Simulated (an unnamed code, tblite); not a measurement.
Cost and result up the ladder for Na(C5H4Me) (C6H7Na) (14 atoms). Charge 0, multiplicity 1. Geometry: PBE-D4/def2-SVP.

```xyz
14

Na   -0.488    2.219    0.096
C     0.162   -0.253    0.442
C     0.607   -0.852    1.751
C    -1.175   -0.235   -0.069
C    -1.146    0.284   -1.402
C     0.210    0.596   -1.721
C     1.014    0.268   -0.584
H     1.525   -0.367    2.144
H     0.844   -1.936    1.650
H    -0.175   -0.774    2.534
H    -2.061   -0.625    0.454
H    -2.008    0.373   -2.080
H     0.579    0.968   -2.688
H     2.111    0.335   -0.527
```

The unnamed code on 4 threads of Arm Neoverse N1 on a shared host; xTB runs through tblite. Times are rough, summed over both states, and most runs start from the orbitals of an earlier one. PBE0-D4/def2-TZVP serves as the yardstick here, not as an exact answer. The other state is a triplet.

The xTB rows come from tblite.

xTB has no spin-polarisation term.

| level | functions | wall time |
| --- | --- | --- |
| GFN1-xTB | 42 | – |
| GFN2-xTB | 35 | – |
| PBE-D4/def2-TZVP | 260 | 20 s |
| PBE0-D4/def2-TZVP | 260 | 52 s |
| r2SCAN-D4/def2-TZVP (with forces) | 260 | 64 s |

Q: Estimate what each level gives for the vertical triplet (eV).

A: 
```csv
level,vertical triplet (eV),difference from PBE0-D4/def2-TZVP (eV)
GFN1-xTB,4.67,1.87
GFN2-xTB,2.86,0.06
PBE-D4/def2-TZVP,2.76,-0.04
PBE0-D4/def2-TZVP,2.80,0.00
r2SCAN-D4/def2-TZVP (with forces),2.79,-0.01
```
